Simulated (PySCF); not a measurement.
H₆O₇Si₂, charge +1, doublet, geometry from GFN2-xTB (a state made from the parent by changing its charge; the spin is typed, not shown lowest).

Input for PySCF:
```python
from pyscf import gto, scf, dft

mol = gto.Mole()
mol.atom = '''
    O     2.419664    0.549155    1.016345
    Si    1.481918   -0.572042    0.346900
    O     2.032605   -1.044353   -1.090216
    O     1.251507   -1.819044    1.336143
    O     0.026618    0.120191    0.089589
    Si   -1.477806    0.590649   -0.333197
    O    -1.307367    1.796819   -1.384119
    O    -2.205751   -0.685917   -0.989886
    O    -2.220279    1.068004    1.010146
    H     2.934174    1.201926    0.542288
    H     1.954685   -1.926154   -1.453936
    H     1.291225   -1.779066    2.291583
    H    -1.255103    1.707677   -2.335412
    H    -2.785456   -1.290408   -0.526603
    H    -2.173064    1.946690    1.386233
'''
mol.basis = 'sto-3g'
mol.charge = 1
mol.spin = 1
mol.verbose = 4
mol.build()

mf = dft.UKS(mol)
mf.xc = 'b3lyp'
mf.kernel()
```

Q: What does this run give for the HOMO energy, number of basis functions, Mulliken (on the basis functions themselves) charges in atom order, nuclear repulsion energy?

A: 
```json
{
 "HOMO energy": "-9.08 eV",
 "number_of_basis_functions": "59",
 "Mulliken (on the basis functions themselves) charges in atom order": "O1 -0.44, Si2 1.27, O3 -0.44, O4 -0.42, O5 -0.47, Si6 1.27, O7 -0.42, O8 -0.44, O9 -0.44, H10 0.25, H11 0.25, H12 0.26, H13 0.26, H14 0.25, H15 0.25",
 "nuclear_repulsion_energy": "729.9326 Eh"
}
```

These values belong to the state on which the SCF converged, which isn't shown to be the lowest.

Q: Roughly what does it cost on one core?

A: very roughly 20 core-seconds.
